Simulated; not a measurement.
**MP2, SCS-MP2 and SOS-MP2 from spin components**

System: H$_{3}$ClF$_{2}$OSi$_{2}$ (SMILES F[Si](F)(Cl)O[SiH3]), singlet, at a GFN2-xTB geometry. Level: MP2/STO-3G. Sums are taken with unrounded values, so a last digit can differ.

Input for the program:
Input:
```yaml
crystal:
  periodic: [false, false, false]
  atoms:
    - {symbol: F, position_ang: [1.13253972, -1.20589015, -0.98359905]}
    - {symbol: Si, position_ang: [0.63054256, -0.15984751, 0.10632373]}
    - {symbol: F, position_ang: [1.26847006, -0.71363055, 1.45233040]}
    - {symbol: Cl, position_ang: [1.24746179, 1.65981101, -0.30798281]}
    - {symbol: O, position_ang: [-0.94129278, -0.26972993, 0.25697924]}
    - {symbol: Si, position_ang: [-2.53007394, -0.38137360, -0.13394416]}
    - {symbol: H, position_ang: [-2.81369615, 0.76256157, -0.99755489]}
    - {symbol: H, position_ang: [-3.18391973, -0.31132167, 1.16721599]}
    - {symbol: H, position_ang: [-2.69454085, -1.65740553, -0.82168340]}
basis:
  gaussian:
    orbitals: STO-3G
magnetization: {spin_polarized: false}
correlation: {method: mp2}
```

It gave an SCF energy of -1297.604610 Eh, a same-spin correlation energy of -0.022705 Eh and an opposite-spin one of -0.112151 Eh.

Problem. Work out the MP2, SCS-MP2 (6/5 and 1/3) and SOS-MP2 (1.3 and 0) correlation and total energies.

Solution. MP2: -0.112151 + (-0.022705) = -0.134857 Eh, total -1297.739466 Eh, as the program printed. SCS-MP2: 1.2 × (-0.112151) + (-0.022705)/3 = -0.142150 Eh, total -1297.746759 Eh. SOS-MP2: 1.3 × (-0.112151) = -0.145796 Eh, total -1297.750406 Eh. Opposite spins carry 83 % of the MP2 correlation; same-spin pairs are already kept apart by exchange.
